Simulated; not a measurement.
Results of a calculation; reference values are marked as such.
All-electron atom: Rn LXXVIII in [He] 2s2 2p5.

Code: a radial shooting solver on a logarithmic mesh with Libxc functionals. Model: non-relativistic Kohn-Sham, TPSS, spin-polarised, spherical densities, point nucleus; open shells are filled with parallel spins first (spin-orbit coupling, left out, can overturn this in heavy ions); meta-GGA in the generalised Kohn-Sham scheme; relativity is left out, which matters for an element this heavy.

Energy parts (hartree):
| part | energy |
|---|---|
| total | -13265.2398 |
| kinetic | 13264.8578 |
| electron-nucleus | -27121.0461 |
| Hartree | 722.5132 |
| exchange-correlation | -131.5647 |

Orbitals (lengths in bohr, moments of r in powers of bohr):
orbital  occ.  eigenvalue (hartree)       <r^4>
1s up       1             -3494.158   4.275e-07
1s down     1             -3493.521   4.272e-07
2s up       1             -810.1135  0.00006145
2s down     1             -809.1320  0.00006159
2p up       3             -796.0248  0.00003769
2p down     2             -794.8276  0.00003781
3s up       0             -348.4292    0.001423
3s down     0             -348.1831    0.001426
3p up       0             -343.5110    0.001173
3p down     0             -343.2267    0.001176

The highest occupied level is 2p down at -21628 eV. Spin moment in Bohr magnetons: 1. For comparison, the ionisation energy in NIST's Atomic Spectra Database is 22160 eV (theoretical). In exact Kohn-Sham theory the highest level is minus the ionisation energy, but local and semilocal functionals leave it too shallow, through self-interaction and a potential that decays too fast; potentials with the right tail come closer. The electron density at the nucleus is 4.47e+05 e/bohr^3. Virial ratio -V/T = 2.00003. Summed over all electrons, <r^2> = 0.03539 bohr^2, which gives a Langevin (diamagnetic) susceptibility term of -0.028 x 10^-6 cm^3/mol.

Timing: the calculation behind this needed 0.09 s on one thread (processor not recorded).
